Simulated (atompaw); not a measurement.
## nobelium: PAW (atompaw) pseudisation with PBEsol, scalar-relativistic reference atom.

```
Element                 : No (Z = 102)
Generator               : atompaw 4.2.0.5
Type                    : PAW
Functional              : PBEsol
Relativity              : scalar-relativistic
Frozen core             : [Xe] 4f14
Valence charge          : 34
Reference configuration : 5d10 5f14 6s2 6p6 6d0 7s1 7p0 (charge +1)
Partial waves           : 6s (bound): rc 1.45 bohr; 7s (bound): rc 2.80 bohr; 6p (bound): rc 2.05 bohr; 7p (bound, empty): rc 2.80 bohr; 5d (bound): rc 1.30 bohr; 6d (bound, empty): rc 2.80 bohr; 5f (bound): rc 1.20 bohr; 5f channel at 0.1 Ry: rc 1.20 bohr
Local potential         : vpsmatchnc scheme with l = 4 at 0 Ry, radius 2.15 bohr
Core correction         : smooth core density matched at 2.15 bohr
Augmentation charge     : sinc compensation charge, radius 2.55 bohr; PAW radius 2.80 bohr; waves and projectors: custom polynom2 7 10 vanderbiltortho
```

All-electron outer shells of the reference configuration (PBEsol, scalar-relativistic, ld1.x):

```tsv
shell	level (eV)	outermost node (bohr)	outermost maximum (bohr)
5s	-480.89	0.31	0.52
5p	-309.26	0.35	0.59
5d	-153.47	0.36	0.65
6s	-71.19	0.64	1.09
6p	-32.73	0.73	1.35
5f	-12.84	0.36	0.79
7s	-9.78	1.44	2.93
6d	-5.99	0.88	2.20
7p	-5.07	1.91	4.21
```

Calculated quality:

* Ghost test: ghost state, extra bound levels that the all-electron valence spectrum of the same l lacks: s at -28.6 eV (other channels not judged); a true bound ghost makes a file unfit for plane-wave use (spherical-Bessel basis up to 400 Ry, 20 bohr box)
* Lowest eigenvalue of the overlap operator: 0.30 (s channel)
* Overlap eigenvalues printed by atompaw (projector basis): 0.19, 0.433, 3.97, 90.9, 126, 1.18e+03, 2.02e+03, 9.89e+07
* Share of each valence orbital outside the PAW sphere: 6s 0 %, 7s 67 %, 6p 3 %, 7p 93 %, 5d 0 %, 6d 49 %, 5f 1 %

Generation and tests took about 29 s on one core of a shared host (AMD EPYC 7R43 64-Core Processor, 256 threads, 1004 GiB, load 179).
